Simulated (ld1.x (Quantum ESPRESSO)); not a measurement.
## Building the TM potential for Hf (Z = 72) (PBE, fully relativistic).

The input file (ld1.x (Quantum ESPRESSO) 7.5):

```
&input
   title='Hf', zed=72., rel=2, dft='PBE', iswitch=3,
   config='[Xe] 4f13.5 5d2.5 6s2 6p0', rel_dist='average',
   nld=7, rlderiv=2.75, eminld=-7.0, emaxld=5.0, deld=0.02
 /
 &inputp
   pseudotype=2, tm=.true., lloc=-1, rcloc=0.75,
   nlcc=.true., new_core_ps=.true., rcore=0.30,
   file_pseudopw='Hf.UPF', file_wfcaegen='ae.wfc', file_wfcncgen='nc.wfc', file_beta='beta', file_chi='chi'
 /
4
5S  1  0   2.00   0.00  1.50  1.50  0.0
5P  2  1   6.00   0.00  1.35  1.35  0.0
5D  3  2   2.50   0.00  2.55  2.55  0.0
4F  4  3  13.50   0.00  0.55  0.55  0.0
 &test
   configts(1)='4f13.5 5s2 5p6 5d2.5 6s2 6p0'
 /
```

Command:

```bash
ld1.x < Hf.in > Hf.out
```

Output (shortened: banner, matrices, multipoles, cross overlaps and the repeated all-electron block are left out):

```
[... start of the log left out ...]
     Wfc 4F LC norm =  0.99914021 SC norm =  0.00085979 missing  0.00000000

     Wfc 4F LC norm =  0.99916040 SC norm =  0.00083959 missing  0.00000002

      Wfc   5S  rcut= 1.489  Using Troullier-Martins method

      Wfc   5P  rcut= 1.348  Using Troullier-Martins method

      Wfc   5P  rcut= 1.348  Using Troullier-Martins method

      Wfc   5D  rcut= 2.581  Using Troullier-Martins method

      Wfc   5D  rcut= 2.581  Using Troullier-Martins method

      Wfc   4F  rcut= 0.548  Using Troullier-Martins method

      Wfc   4F  rcut= 0.548  Using Troullier-Martins method

       Warning: n=2, l=0 expected 1 nodes, found 2
       Setting wfc to zero for this iteration
       (This warning will only be printed once per wavefunction)

     ------------------- End of pseudopotential generation -------------------

     Computing logarithmic derivative in   2.76517

       Warning: n=3, l=2 expected 0 nodes, found 1
       Setting wfc to zero for this iteration
       (This warning will only be printed once per wavefunction)

 %%%%%%%%%%%%%%%%%%%%%%%%%%%%%%%%%%%%%%%%%%%%%%%%%%%%%%%%%%%%%%%%%%%%%%%%%%%%%%
     Error in routine run_pseudo (1):
     Errors in PS-KS equation
 %%%%%%%%%%%%%%%%%%%%%%%%%%%%%%%%%%%%%%%%%%%%%%%%%%%%%%%%%%%%%%%%%%%%%%%%%%%%%%

     stopping ...
```

The run stopped because the pseudo-atom solver did not find the valence states with the expected number of nodes, which is the usual sign of a ghost state.

The run took about 1.2 s on one core of a shared server CPU.
